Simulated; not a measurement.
Cf3+, 95 electrons, occupied as [Xe] 4f14 5d10 5f9.25 6s1.75 6p6 (fractional occupations, a model configuration). Calculated with a radial shooting solver on a logarithmic mesh with Libxc functionals: scalar-relativistic Kohn-Sham, PBE, spin-polarised, spherical densities, finite nucleus; open shells are filled with parallel spins first (spin-orbit coupling, left out, can overturn this in heavy ions); Fermi nuclear charge, rms radius 5.84 fm (estimated from 0.836 A^(1/3) + 0.57 fm).

Local quantities along the radius. ELF = 1/(1 + alpha^2) is the electron localisation function; alpha = (tau - tau_W)/tau_unif compares the Pauli kinetic energy density with that of the uniform gas (summed over spins). tau is taken from the large components.

| r (bohr) | ELF | alpha |
|---|---|---|
| 0.001517 | 0.999 | 0.02621 |
| 0.00178 | 0.999 | 0.02974 |
| 0.002072 | 0.999 | 0.03404 |
| 0.002432 | 0.998 | 0.03995 |
| 0.002831 | 0.998 | 0.04743 |
| 0.003322 | 0.997 | 0.05814 |
| 0.003867 | 0.995 | 0.07233 |
| 0.004502 | 0.992 | 0.09244 |
| 0.005283 | 0.985 | 0.1236 |
| 0.006151 | 0.972 | 0.1682 |
| 0.007218 | 0.945 | 0.2409 |
| 0.008403 | 0.892 | 0.3487 |
| 0.009861 | 0.784 | 0.5242 |
| 0.01148 | 0.630 | 0.7664 |
| 0.01347 | 0.461 | 1.081 |
| 0.01568 | 0.359 | 1.337 |
| 0.0184 | 0.339 | 1.396 |
| 0.02142 | 0.404 | 1.214 |
| 0.02514 | 0.537 | 0.9290 |
| 0.02927 | 0.663 | 0.7132 |
| 0.03407 | 0.736 | 0.5993 |
| 0.03999 | 0.739 | 0.5949 |
| 0.04655 | 0.660 | 0.7179 |
| 0.05463 | 0.497 | 1.006 |
| 0.0636 | 0.368 | 1.310 |
| 0.07463 | 0.372 | 1.299 |
| 0.08688 | 0.507 | 0.9865 |
| 0.102 | 0.659 | 0.7188 |
| 0.1187 | 0.700 | 0.6542 |
| 0.1393 | 0.595 | 0.8258 |
| 0.1622 | 0.391 | 1.247 |
| 0.1888 | 0.320 | 1.457 |
| 0.2215 | 0.481 | 1.038 |
| 0.2579 | 0.666 | 0.7082 |
| 0.3026 | 0.711 | 0.6371 |
| 0.3523 | 0.604 | 0.8103 |
| 0.4135 | 0.372 | 1.298 |
| 0.4813 | 0.303 | 1.515 |
| 0.5648 | 0.489 | 1.023 |
| 0.6576 | 0.635 | 0.7575 |
| 0.7717 | 0.607 | 0.8044 |
| 0.8983 | 0.499 | 1.002 |
| 1.054 | 0.430 | 1.151 |
| 1.227 | 0.460 | 1.085 |
| 1.429 | 0.526 | 0.9490 |
| 1.677 | 0.546 | 0.9128 |
| 1.952 | 0.474 | 1.054 |
| 2.291 | 0.306 | 1.508 |
| 2.667 | 0.131 | 2.571 |
| 3.129 | 0.031 | 5.559 |
| 3.643 | 0.005 | 14.37 |
| 4.275 | 0.000 | 49.89 |
| 4.977 | 0.000 | 205.0 |
| 5.84 | 0.000 | 1130 |

On this mesh the ELF has minima near r = 0.018, 0.064, 0.19, 0.48, 1.1 bohr, which separate the shells, and maxima near 0.040 (0.74), 0.12 (0.70), 0.30 (0.71), 0.66 (0.64), 1.7 (0.55).

Time and hardware: the calculation behind this took 0.34 s on one thread (processor not recorded).
